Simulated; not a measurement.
C2H4GaNO, SMILES `O[C]1([GaH2])C=N1`. Total charge 0; spin multiplicity 1. Correlated methods include outer-core shells of Ga, which these sets cover unevenly. Scalar relativity is left out up to krypton.

```tsv
atom	x (Å)	y (Å)	z (Å)
O1	-1.346	0.897	-0.381
C2	-0.264	0.047	-0.168
Ga3	1.220	0.872	0.831
C4	-0.453	-1.374	-0.345
N5	0.100	-0.873	-1.352
H6	-1.989	0.460	-0.952
H7	1.165	2.371	1.268
H8	2.435	-0.069	1.143
H9	-0.868	-2.332	-0.045
```

**Question.** Give the diagnostics of a CCSD(T)/def2-TZVPP run (frozen core, the Gaussian-basis code of the program). (Estimate.)

**Answer.** The calculation gave: T1 = 0.0134, largest single amplitude 0.016, largest double 0.037, (T) share of the correlation energy 4.5 %, 10 CCSD cycles. The RHF solution is stable towards an unrestricted one. T1 lies under the customary mark of 0.02 for closed shells.
